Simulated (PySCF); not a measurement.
## How methods differ on the ionisation energy of Pu⁸⁴⁺

Pu⁸⁴⁺ [Ne] → Pu⁸⁵⁺ [He] 2s2 2p5 [2p1/2^2 2p3/2^3, M_J = 3/2], as a difference of total energies. All numbers are calculated (PySCF 2.14, the two-component X2C-1e Hamiltonian, in an uncontracted even-tempered set (16 s from 82 bohr⁻², ratio 2.4; 14 p from 110 bohr⁻², ratio 2.4; 5 d from 360 bohr⁻², ratio 2.6; 4 f from 540 bohr⁻², ratio 2.6)). Correlated levels: nothing frozen; the 26 highest virtual spinors dropped. "Screened" scales the spin-orbit matrix elements by Boettger's factors to mimic the two-electron term; Breit and QED terms are absent.

```
                    method  ionisation energy (eV)
           GHF (spin-free)                 27647.3
          GMP2 (spin-free)                 27649.1
 GHF (screened spin-orbit)                 26518.2
GMP2 (screened spin-orbit)                 26519.9
```

For this ion Breit and QED terms and the two-electron picture change, all absent here, outweigh the correlation shift from GHF to GMP2.

The spin-free rows lack the spin-orbit shift.

For comparison: 26480 ± 200 eV (theoretical estimate listed by NIST; NIST Atomic Spectra Database, ionization energies).
